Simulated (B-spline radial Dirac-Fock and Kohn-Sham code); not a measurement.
**X-ray scattering factor of Pa³⁺**

System: protactinium as Pa³⁺, 1s2 2s2 2p6 3s2 3p6 3d10 4s2 4p6 4d10 4f14 5s2 5p6 5d10 5f2 6s2 6p6.

Input file task.json (cfg lists n, l and occupation; rrms is the nuclear radius in fm):

```json
{"items": [{
  "Z": 91,
  "q": 3,
  "cfg": [[1, 0, 2], [2, 0, 2], [2, 1, 6], [3, 0, 2], [3, 1, 6], [3, 2, 10], [4, 0, 2], [4, 1, 6], [4, 2, 10], [4, 3, 14], [5, 0, 2], [5, 1, 6], [5, 2, 10], [5, 3, 2], [6, 0, 2], [6, 1, 6]],
  "A": 231,
  "rrms": 5.6995,
  "do": ["scatter"],
  "s": [0.0, 0.05, 0.1, 0.15, 0.2, 0.25, 0.3, 0.35, 0.4, 0.45, 0.5, 0.6, 0.7, 0.8, 0.9, 1.0, 1.1, 1.2, 1.4, 1.6, 1.8, 2.0, 2.5, 3.0, 3.5, 4.0, 5.0, 6.0],
  "pz": [0, 0.1, 0.14, 0.2, 0.28, 0.4, 0.56, 0.79, 1.1, 1.6, 2.2, 3.1, 4.4, 6.2, 8.8, 12.0, 17.0, 25.0, 35.0, 49.0, 69.0],
  "hv_scatter": [1000, 2000, 10000, 17479.3, 30000, 50000, 100000, 500000]
}]}
```

Launch: `python xray_run.py task.json out`

These are calculated numbers from a radial B-spline solver; the model is configuration-average Dirac-Fock orbitals. f₀ is the Fourier transform of the spherical electron density, S the Waller-Hartree incoherent function, and s = sin θ/λ.

```
s (Å⁻¹)      f₀       S
      0  88.000   0.000
   0.05  87.054   0.983
    0.1  84.424   3.445
   0.15  80.638   6.458
    0.2  76.313   9.455
   0.25  71.949  12.321
    0.3  67.843  15.055
   0.35  64.102  17.603
    0.4  60.722  19.924
   0.45  57.646  22.042
    0.5  54.814  24.024
    0.6  49.716  27.773
    0.7  45.244  31.310
    0.8  41.336  34.605
    0.9  37.931  37.634
      1  34.945  40.376
    1.1  32.291  42.821
    1.2  29.896  44.989
    1.4  25.719  48.701
    1.6  22.266  51.907
    1.8  19.517  54.819
      2  17.420  57.509
    2.5  14.174  63.367
      3  12.138  67.902
    3.5  10.310  71.224
      4   8.630  73.704
      5   6.241  77.257
      6   5.056  79.727
```

f₀ starts at the number of electrons, 88, and has fallen to half at s ≈ 0.73 Å⁻¹. The sum of ⟨r²⟩ over the electrons is 52.38 bohr².
